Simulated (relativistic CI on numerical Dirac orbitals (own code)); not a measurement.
# One change at a time: Bh80+

Base calculation: Dirac-Coulomb-Breit CI, KLI orbitals optimised for each configuration, model QED (radiative potential, 1s self-energy scaled to tabulated hydrogen-like ionisation energies), unscaled Slater integrals.

Configuration list (outside the closed core [Ne]): 3s2.3p6.3d9, 3s2.3p5.3d10, 3s.3p6.3d10, 3s2.3p6.3d8.4s, 3s2.3p6.3d8.4p, 3s2.3p6.3d8.4d, 3s2.3p4.3d10.4s, 3s2.3p5.3d9.4s, 3s2.3p6.3d8.4f, 3s2.3p4.3d10.4p, 3s2.3p6.3d7.4s2, 3s2.3p5.3d9.4p, 3s2.3p4.3d10.4d, 3s2.3p6.3d7.4s.4p, 3s.3p5.3d10.4s, 3s2.3p5.3d9.4d, 3s2.3p6.3d7.4s.4d, 3s2.3p6.3d8.5s, 3s2.3p6.3d7.4p2, 3s2.3p5.3d8.4s2, 3s2.3p5.3d9.4f, 3s.3p5.3d10.4p, 3s2.3p6.3d8.5p, 3s.3p6.3d9.4s, 3s2.3p6.3d7.4p.4d, 3s2.3p6.3d8.5d, 3s2.3p5.3d8.4s.4p, 3s.3p5.3d10.4d, 3s2.3p6.3d8.5f, 3s2.3p6.3d8.5g, 3s2.3p6.3d7.4d2, 3s2.3p5.3d8.4s.4d, 3s.3p6.3d9.4p, 3p6.3d10.4s, 3s2.3p5.3d8.4p2, 3s2.3p4.3d9.4s2. Levels of other configurations are missing.

Variants: (1) QED terms removed; (2) configuration mixing switched off. Shifts of the energy above 3s2.3p6.3d9 2D_5/2, in eV, for the lowest level and the first level of each name with at least 55 % of one term (blank where a level changes its place among those of its configuration and J or its character, or is not in the variant):

```tsv
Level	Base	Δ(1)	Δ(2)
3s2.3p6.3d9 2D_5/2	0.00	0.00	0.00
3s2.3p6.3d9 2D_3/2	385.50	-0.79	-0.22
3s2.3p5.3d10 2P°_3/2	1022.42	+3.89	+0.08
3s2.3p5.3d10 2P°_1/2	3131.66	+4.45	+0.76
3s.3p6.3d10 2S_1/2	3575.76	+19.79	+1.39
3s2.3p6.3d8.4s 4F_9/2	3722.75	-7.29	-0.91
3s2.3p6.3d8.4s 2F_7/2	3728.29	-7.27	-0.73
3s2.3p6.3d8.4s 2S_1/2	3775.84	-7.25	+1.21
3s2.3p6.3d8.4p 2P°_1/2	3961.95	-1.75	+1.28
3s2.3p6.3d8.4s 4F_7/2	4108.42	-8.07	-1.14
3s2.3p6.3d8.4s 4F_5/2	4110.20	-8.06	-0.99
3s2.3p6.3d8.4s 2G_9/2	4130.15	-8.06	-1.08
3s2.3p6.3d8.4s 2G_7/2	4131.93	-8.06	-0.90
3s2.3p6.3d8.4s 2P_1/2	4138.08	-8.06	-0.52
3s2.3p6.3d8.4p 2H°_9/2	4316.08	-2.53	-1.11
3s2.3p6.3d8.4s 4F_3/2	4503.72	-8.85	-0.94
3s2.3p6.3d8.4p 4G°_11/2	4680.92	-1.66	-0.99
3s2.3p5.3d9.4s 4F°_9/2	4717.37	-3.25	-6.79
3s2.3p5.3d9.4s 2F°_7/2	4722.83	-3.44	-3.24
3s2.3p5.3d9.4s 4D°_7/2	4761.68	-3.42	-6.61
3s2.3p5.3d9.4s 2P°_1/2	4782.33	-3.41	-5.42
3s2.3p5.3d9.4s 2P°_3/2	4783.24	-3.35	-5.89
```

At this charge energies of transitions that change n are usually good to better than 1 %, and those within a shell (Δn = 0) to a few per cent.

Ionisation energy from the two ground configurations alone: base 11130.1 eV. The NIST ASD value (theoretical) is 11130 eV.

LS names give the leading component of a level, which can be under half, so a name can repeat, a term be missing and a line seem to break the LS rules.

Run times: 3 timed runs behind this needed 2.9 to 4.1 s of wall time each, on one thread (processor not recorded).
